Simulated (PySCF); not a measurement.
Match the calculated data to a structure.

All candidates are C6H4N2O.

| technique | computed result |
| --- | --- |
| Polarisability | 96.9 au [PBE0/def2-SVPD] |
| Rotational structure | rotational constants A, B, C: 4.071, 0.763, 0.642 GHz [GFN2-xTB] |
| 13C NMR | chemical shifts (computed TMS as zero) by class: 157.5 (1 C), 147.4 (1 C), 122.8 (1 C), 114.3 (1 C), 102.3 (1 C), 97.4 (1 C) ppm [GIAO PBE0/pcSseg-1] |
| Triplet | lowest triplet excitation (Tamm–Dancoff): 1.82 eV [TDA PBE0/def2-SVPD] |
| NMR, other nuclei | isotropic shieldings of nuclei other than C and H, by class: -106 (1 N), 117 (1 N), -98 (1 O) ppm [GIAO PBE0/pcSseg-1] |
| UV, strongest line | among the 6 lowest singlet transitions: S6 at 5.57 eV (222 nm, f = 0.567) [TDDFT PBE0/def2-SVPD] |

The electronic properties come from PySCF, for the isolated species, density fitting. Levels stand in brackets. One conformer (not necessarily the lowest) at the GFN2-xTB geometry, without solvent, vibrations or thermal averaging. NMR values are class means; diastereotopic atoms form classes of their own.

Question: Which candidate is it?
A. `N#Cc1ccc[n+]([O-])c1`
B. `N#Cc1ccn(C=O)c1`
C. `C#CC(=O)/N=C(/C)C#N`
D. `N#Cc1cc[n+]([O-])cc1`
E. `N#CC1=CC/1=C/NC=O`

Answer: E. It is `N#CC1=CC/1=C/NC=O`. Numbering: `[N:1]#[C:2][C:3]1=[CH:4][C:5]/1=[CH:6]/[NH:7][CH:8]=[O:9]`. Its formula, C6H4N2O, gives 6 degrees of unsaturation: 1 ring and 5 π bonds in the structure found. 6 carbons fall into 6 classes; from least to most shielded: amide carbonyl carbon [C8] (157.5 ppm), alkene CH carbon [C4] (147.4 ppm), fully substituted alkene carbon [C3] (122.8 ppm), nitrile carbon [C2] (114.3 ppm), fully substituted alkene carbon [C5] (102.3 ppm), vinylic carbon bearing nitrogen [C6] (97.4 ppm). The other shieldings belong to: -106 ppm, nitrile nitrogen [N1]; 117 ppm, amide nitrogen [N7]; -98 ppm, amide oxygen [O9]. The optimised geometry has point group Cs and is an asymmetric top.

The others, at the same levels:
- `N#Cc1cc[n+]([O-])cc1` fails: it has 4 carbon classes against 6; its computed 13C shifts are 145.1 (2 C), 137.6 (2 C), 122.4 (1 C), 107.3 (1 C) ppm, rotational constant A is 5.946 GHz (against 4.071 GHz) and smallest rotational constant is 0.882 GHz (against 0.642 GHz).
- `N#Cc1ccc[n+]([O-])c1` fails: its computed 13C shifts are 148.4 (1 C), 148.2 (1 C), 133.2 (1 C), 129.3 (1 C), 120.9 (1 C), 119.1 (1 C) ppm, rotational constant A is 3.622 GHz (against 4.071 GHz) and smallest rotational constant is 0.938 GHz (against 0.642 GHz).
- `C#CC(=O)/N=C(/C)C#N` fails: its computed 13C shifts are 158.9 (1 C), 140.5 (1 C), 116.0 (1 C), 90.2 (1 C), 80.1 (1 C), 30.2 (1 C) ppm, rotational constant A is 2.446 GHz (against 4.071 GHz) and smallest rotational constant is 1.029 GHz (against 0.642 GHz).
- `N#Cc1ccn(C=O)c1` fails: its computed 13C shifts are 161.9 (1 C), 131.2 (1 C), 124.9 (1 C), 124.2 (1 C), 119.2 (1 C), 107.0 (1 C) ppm, rotational constant A is 4.571 GHz (against 4.071 GHz) and smallest rotational constant is 0.830 GHz (against 0.642 GHz).

Each candidate is one conformer, not necessarily the lowest. The conformers computed, where there is a choice (atom-mapped SMILES and torsion angles):
- `[N:1]#[C:2][C:3]1=[CH:4][C:5]/1=[CH:6]/[NH:7][CH:8]=[O:9]`: C5–C6–N7–C8 180°, C6–N7–C8–O9 0°
- `[CH:1]#[C:2][C:3](=[O:4])/[N:5]=[C:6](/[CH3:7])[C:8]#[N:9]`: C2–C3–N5–C6 -101°
- `[N:1]#[C:2][c:3]1[cH:4][cH:5][n:6]([CH:7]=[O:8])[cH:9]1`: C5–N6–C7–O8 180°

Run times: 8 timed runs behind this (inputs of 13 atoms) took 22 to 78 s of wall time each (median 48 s), on one thread of various Arm Neoverse and Intel Xeon processors (where recorded). Among them: PBE0/pcSseg-1 NMR shielding (5 runs), 22 to 77 s each; TDDFT PBE0/def2-SVPD, 69 s. This isn't a like-for-like benchmark. Some hosts were shared, so the times are rough.
